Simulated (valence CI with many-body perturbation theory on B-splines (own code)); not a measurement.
Energy levels of Ds⁷⁷⁺

Calculated by valence CI with perturbative core correlation (CI+MBPT): five valence electrons over a frozen Dirac-Fock core [Ar] 3d10, radial functions for each j: 11 s, 11 p, 10 d, 8 f, 5 g, 2 h, with the one-electron correlation potential Σ1, the two-electron term Σ2, the three-electron term Σ3, Breit, model QED; selected CI, second order for the rest, scaled by the run's own slope (own B-spline code, finite nucleus).

The last digits are not significant, and no measured levels were compared; by estimate large intervals hold to a few tenths of a per cent, small ones and those within an open d or f shell to about a per cent. Among the levels kept, up to 2300 cm⁻¹ of a level comes from second order outside the variational space, and about a tenth of that is noise between levels of different J, which matters for small intervals.

Levels 136 to 180 of 185, with energies above the lowest level, (4s^2 4p1/2^2 4p3/2) J=3/2. "Leading %" is the weight of the configuration and term that name the level; weights of strongly mixed levels are sums over their largest components and can fall short. In the jj column 3d3/2^4 stands for four electrons in 3d with j = 3/2.

| No. | Configuration | Term | J | E (eV) | Leading % | Second component | g | Leading jj |
| --- | --- | --- | --- | --- | --- | --- | --- | --- |
| 136 | 4s²4p4d4f | ⁴F | 5/2 | 2072.2 | 32 | 14 % 4s²4p4d4f ⁴G | 0.941 | 4s^2 4p1/2 4d5/2 4f5/2 (98 %) |
| 137 | 4s²4p4d4f | ⁴D | 3/2 | 2076.4 | 31 | 30 % 4s²4p4d4f ⁴F | 0.903 | 4s^2 4p1/2 4d5/2 4f5/2 (98 %) |
| 138 | 4s²4p4d4f | ⁴D | 1/2 | 2080.6 | 74 | 20 % 4s²4p4d4f ²P | 0.209 | 4s^2 4p1/2 4d5/2 4f5/2 (99 %) |
| 139 | 4s²4p4d4f | ²I | 11/2 | 2080.9 | 39 | 20 % 4s²4p4d4f ⁴I | 1.000 | 4s^2 4p1/2 4d5/2 4f5/2 (95 %) |
| 140 | 4s²4p4d4f | ²F | 7/2 | 2081.6 | 30 | 18 % 4s²4p4d4f ²G | 1.050 | 4s^2 4p1/2 4d5/2 4f5/2 (97 %) |
| 141 | 4s²4p4d4f | ²D | 5/2 | 2084.5 | 27 | 20 % 4s²4p4d4f ²F | 1.071 | 4s^2 4p1/2 4d5/2 4f5/2 (98 %) |
| 142 | 4s²4p4d4f | ²G | 9/2 | 2089.7 | 39 | 13 % 4s²4p4d4f ⁴G | 1.077 | 4s^2 4p1/2 4d5/2 4f5/2 (92 %) |
| 143 | 4s²4p4d4f | ⁴D | 3/2 | 2090.4 | 26 | 20 % 4s²4p4d4f ²D | 1.079 | 4s^2 4p1/2 4d5/2 4f5/2 (98 %) |
| 144 | 4s²4p4d4f | ⁴P | 1/2 | 2094.3 | 39 | 22 % 4s²4p4d4f ²S | 1.614 | 4s^2 4p1/2 4d5/2 4f5/2 (98 %) |
| 145 | 4s4p²4d4f | ⁴H° | 7/2 | 2095.9 | 44 | 24 % 4s4p²4d4f ⁶I° | 0.684 | 4s 4p1/2^2 4d3/2 4f5/2 (100 %) |
| 146 | 4s4p²4d4f | ⁴F° | 3/2 | 2105.4 | 40 | 18 % 4s4p²4d4f ⁶G° | 0.574 | 4s 4p1/2^2 4d3/2 4f5/2 (99 %) |
| 147 | 4s4p²4d4f | ⁴H° | 9/2 | 2106.0 | 23 | 12 % 4s4p²4d4f ⁴I° | 0.965 | 4s 4p1/2^2 4d3/2 4f5/2 (98 %) |
| 148 | 4s4p²4d4f | ⁴F° | 5/2 | 2108.9 | 21 | 9 % 4s4p²4d4f ²D° | 1.040 | 4s 4p1/2^2 4d3/2 4f5/2 (98 %) |
| 149 | 4s²4p4d4f | ⁴G | 11/2 | 2114.2 | 58 | 16 % 4s²4p4d4f ⁴H | 1.193 | 4s^2 4p1/2 4d5/2 4f7/2 (99 %) |
| 150 | 4s²4p4d4f | ⁴D | 7/2 | 2117.2 | 36 | 11 % 4s²4p4d4f ²F | 1.213 | 4s^2 4p1/2 4d5/2 4f7/2 (99 %) |
| 151 | 4s4p²4d4f | ⁴G° | 5/2 | 2118.9 | 40 | 16 % 4s4p²4d4f ⁶H° | 0.677 | 4s 4p1/2^2 4d3/2 4f5/2 (99 %) |
| 152 | 4s²4p4d4f | ²I | 13/2 | 2119.2 | 42 | 30 % 4s²4p4d4f ⁴I | 1.117 | 4s^2 4p1/2 4d5/2 4f7/2 (100 %) |
| 153 | 4s²4p4d4f | ²G | 9/2 | 2120.3 | 35 | 20 % 4s²4p4d4f ⁴G | 1.101 | 4s^2 4p1/2 4d5/2 4f7/2 (99 %) |
| 154 | 4s4p²4d4f | ⁴G° | 7/2 | 2123.8 | 22 | 9 % 4s4p²4d4f ²G° | 1.001 | 4s 4p1/2^2 4d3/2 4f5/2 (97 %) |
| 155 | 4s²4p4d4f | ²P | 3/2 | 2130.2 | 29 | 13 % 4s²4p4d4f ²D | 1.274 | 4s^2 4p1/2 4d5/2 4f7/2 (98 %) |
| 156 | 4s²4p4d4f | ²F | 5/2 | 2131.2 | 38 | 10 % 4s²4p4d4f ⁴D | 1.065 | 4s^2 4p1/2 4d5/2 4f7/2 (98 %) |
| 157 | 4s4p²4d4f | ⁴D° | 3/2 | 2131.3 | 21 | 14 % 4s4p²4d4f ⁴P° | 1.291 | 4s 4p1/2^2 4d3/2 4f5/2 (97 %) |
| 158 | 4s4p²4d4f | ⁴D° | 1/2 | 2132.5 | 42 | 11 % 4s4p²4d4f ²P° | 0.483 | 4s 4p1/2^2 4d3/2 4f5/2 (98 %) |
| 159 | 4s²4p4d4f | ⁴F | 9/2 | 2138.4 | 38 | 22 % 4s²4p4d4f ²G | 1.183 | 4s^2 4p1/2 4d5/2 4f7/2 (89 %) |
| 160 | 4s²4p4d4f | ²G | 7/2 | 2139.0 | 35 | 16 % 4s²4p4d4f ²F | 1.066 | 4s^2 4p1/2 4d5/2 4f7/2 (98 %) |
| 161 | 4s²4p4d4f | ²D | 5/2 | 2139.1 | 33 | 23 % 4s²4p4d4f ²F | 1.206 | 4s^2 4p1/2 4d5/2 4f7/2 (98 %) |
| 162 | 4p⁵ | ²P° | 3/2 | 2139.2 | 75 | 7 % 4s4p³4d ²P° | 1.304 | 4p1/2^2 4p3/2^3 (75 %) |
| 163 | 4s²4p4d4f | ²H | 11/2 | 2139.2 | 37 | 18 % 4s²4p4d4f ⁴H | 1.089 | 4s^2 4p1/2 4d5/2 4f7/2 (97 %) |
| 164 | 4s²4p²4d | ²F | 7/2 | 2140.5 | 49 | 38 % 4s²4p²4d ⁴D | 1.235 | 4s^2 4p3/2^2 4d5/2 (97 %) |
| 165 | 4s²4p²4d | ⁴F | 9/2 | 2142.2 | 60 | 32 % 4s²4p²4d ²G | 1.233 | 4s^2 4p3/2^2 4d5/2 (92 %) |
| 166 | 4s²4p4d4f | ²D | 3/2 | 2150.8 | 57 | 7 % 4s²4p4d4f ²P | 0.910 | 4s^2 4p1/2 4d5/2 4f7/2 (98 %) |
| 167 | 4s²4p²4d | ²P | 1/2 | 2151.3 | 51 | 17 % 4s²4p²4d ²S | 1.163 | 4s^2 4p3/2^2 4d5/2 (79 %) |
| 168 | 4s²4p4d4f | ²P | 1/2 | 2152.2 | 39 | 12 % 4s²4p4d4f ²S | 1.115 | 4s^2 4p1/2 4d5/2 4f7/2 (79 %) |
| 169 | 4s4p²4d4f | ⁴G° | 9/2 | 2161.4 | 20 | 14 % 4s4p²4d4f ⁴F° | 1.153 | 4s 4p1/2^2 4d3/2 4f7/2 (99 %) |
| 170 | 4s4p²4d4f | ⁴F° | 7/2 | 2161.4 | 17 | 14 % 4s4p²4d4f ⁴G° | 1.111 | 4s 4p1/2^2 4d3/2 4f7/2 (98 %) |
| 171 | 4s²4p²4d | ²D | 5/2 | 2164.5 | 73 | 18 % 4s²4p²4d ⁴D | 1.198 | 4s^2 4p3/2^2 4d5/2 (99 %) |
| 172 | 4s4p³4d | ⁶D° | 1/2 | 2167.4 | 48 | 19 % 4s4p³4d ⁴D° | 2.201 | 4s 4p1/2 4p3/2^2 4d3/2 (99 %) |
| 173 | 4s4p²4d4f | ⁴D° | 5/2 | 2167.5 | 17 | 10 % 4s4p²4d4f ⁴P° | 1.287 | 4s 4p1/2^2 4d3/2 4f7/2 (98 %) |
| 174 | 4s4p³4d | ⁶D° | 3/2 | 2168.4 | 34 | 22 % 4s4p³4d ⁴D° | 1.294 | 4s 4p1/2 4p3/2^2 4d3/2 (86 %) |
| 175 | 4s4p³4d | ⁴F° | 5/2 | 2170.8 | 35 | 26 % 4s4p³4d ⁶D° | 1.210 | 4s 4p1/2 4p3/2^2 4d3/2 (96 %) |
| 176 | 4s4p²4d4f | ²F° | 7/2 | 2171.4 | 19 | 9 % 4s4p²4d4f ²G° | 1.103 | 4s 4p1/2^2 4d3/2 4f7/2 (98 %) |
| 177 | 4s4p²4d4f | ⁴H° | 11/2 | 2172.2 | 24 | 10 % 4s4p²4d4f ⁴G° | 1.123 | 4s 4p1/2^2 4d3/2 4f7/2 (96 %) |
| 178 | 4s4p²4d4f | ²H° | 9/2 | 2175.4 | 28 | 17 % 4s4p²4d4f ⁴I° | 0.951 | 4s 4p1/2^2 4d3/2 4f7/2 (96 %) |
| 179 | 4s²4p²4d | ²P | 3/2 | 2176.9 | 45 | 24 % 4s²4p²4d ²D | 1.204 | 4s^2 4p3/2^2 4d5/2 (98 %) |
| 180 | 4s4p²4d4f | ²F° | 5/2 | 2178.1 | 20 | 9 % 4s4p²4d4f ²D° | 1.161 | 4s 4p1/2^2 4d3/2 4f7/2 (98 %) |

Where two levels of one J and parity lie close, their mixing, g and order are uncertain.

The calculation behind this took 5.4 min on one thread of Arm Neoverse V1. The host was shared, so the time is rough.
